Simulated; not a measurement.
`OC[NH][GeH3]` and `OCN[AsH2]` differ in one atom or group.

PBE0-D4/def2-TZVP geometries, multiplicity 1. Each molecule was computed in one conformer, which needn't be the lowest.

Scalar relativity is left out up to krypton.

```json
{"property": "LUMO energy (PBE/def2-TZVPP) / eV", "`OC[NH][GeH3]`": "-0.12"}
{"property": "LUMO energy (B3LYP/def2-TZVPP) / eV", "`OC[NH][GeH3]`": "0.43"}
{"property": "size of the dipole moment (PBE/def2-TZVPP) / D", "`OC[NH][GeH3]`": "1.24"}
{"property": "size of the dipole moment (B3LYP/def2-TZVPP) / D", "`OC[NH][GeH3]`": "1.27"}
{"property": "HOMO–LUMO gap (ωB97M-V/def2-TZVPP) / eV", "`OC[NH][GeH3]`": "11.82"}
{"property": "HOMO–LUMO gap (PBE/def2-TZVPP) / eV", "`OC[NH][GeH3]`": "5.70"}
```

What does the change do to each property? (Estimate.)

The calculation gave: 
| property | `OCN[AsH2]` | shift |
| --- | --- | --- |
| LUMO energy (PBE/def2-TZVPP) / eV | -0.86 | -0.74 |
| LUMO energy (B3LYP/def2-TZVPP) / eV | -0.27 | -0.70 |
| size of the dipole moment (PBE/def2-TZVPP) / D | 0.67 | -0.57 |
| size of the dipole moment (B3LYP/def2-TZVPP) / D | 0.86 | -0.41 |
| HOMO–LUMO gap (ωB97M-V/def2-TZVPP) / eV | 11.35 | -0.47 |
| HOMO–LUMO gap (PBE/def2-TZVPP) / eV | 5.01 | -0.69 |

With PBE0 the HOMO falls by 0.07 eV and the LUMO falls by 0.73 eV, so the gap narrows by about 0.66 eV. PBE moves the HOMO by -0.05 eV and ωB97M-V by -0.06 eV. Dipoles are sizes alone; their direction can turn.

B3LYP here is the variant with VWN-RPA as its local correlation; programs differ in this.

Positive LUMOs are unbound, so they and the gaps depend on the basis.

Wall-clock times of runs on species here (10 to 11 atoms): PBE0-D4/def2-TZVPP single point (2 runs), 1.9 to 3 s each; wB97M-V/def2-TZVPP single point (2 runs), 7 to 12 s each; PBE0-D4/def2-TZVP relaxation (2 runs), 26 to 39 s each. They ran on 4 threads of AMD EPYC 7R43 or Arm Neoverse V1. The hosts were shared, so the times are rough. The program was a development build.
